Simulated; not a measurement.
Reactions of `ClC1(Br)CC1`.

Calculated with an electronic-structure code (gas phase, PBE0-D4/def2-TZVP geometries, no zero-point term in ΔE). CBS: MP2 limit from def2 TZ/QZ plus the TZ coupled-cluster correction, frozen cores. This one scheme is used for every species, atoms too. For atomizations the MP2-based limit and the directly extrapolated one differ by several kJ/mol either way, and by 10 to 25 for some Ge, Se and Sn compounds, so smaller differences from it don't rank the levels. Functionals use def2-TZVPP. No spin–orbit coupling; open shells (•) take unrestricted orbitals. Spin–orbit coupling would lower the free atoms: a little for C, Cl; clearly for Br. def2 core potentials past Kr. Bonds to Br, Te are less sure, by a few kJ/mol each and by 10 to 20 or more in all where they break to atoms, as the def2 sets lack core-valence functions. Scalar relativity is left out up to krypton.

```tsv
reaction	PBE0-D4 (kcal/mol)	CCSD/CBS(def2) (kcal/mol)	B97M-V (kcal/mol)	B2PLYP (kcal/mol)	CCSD(T)/CBS(def2) (kcal/mol)
`ClC1(Br)CC1` + H₂Te → `ClC1([TeH])CC1` + HBr	-5.3	-6.8	-4.6	-5.2	-7.2
`ClC1(Br)CC1` + HCl → `ClC1(Cl)CC1` + HBr	0.9	1.5	0.9	1.2	1.7
`ClC1(Br)CC1` + H–F → `FC1(Br)CC1` + HCl	2.2	3.8	-0.5	1.6	4.6
`ClC1(Br)CC1` → Br• + 3 C• + Cl• + 4 H•	809.8	780.6	799.6	785.1	796.2
```

Largest T1 diagnostic: 0.010, for H₂Te.

Wall times of runs on species here (2 to 10 atoms): PBE0-D4/def2-TZVPP single point (8 runs), 0.15 to 3.8 s each; PBE0-D4/def2-TZVP vibrational analysis (8 runs), 1.2 s to 2.8 min each. They ran on 2 to 4 threads of various AMD EPYC, Arm Neoverse and Intel Xeon processors (where recorded). Some hosts were shared, and the program was a development build.
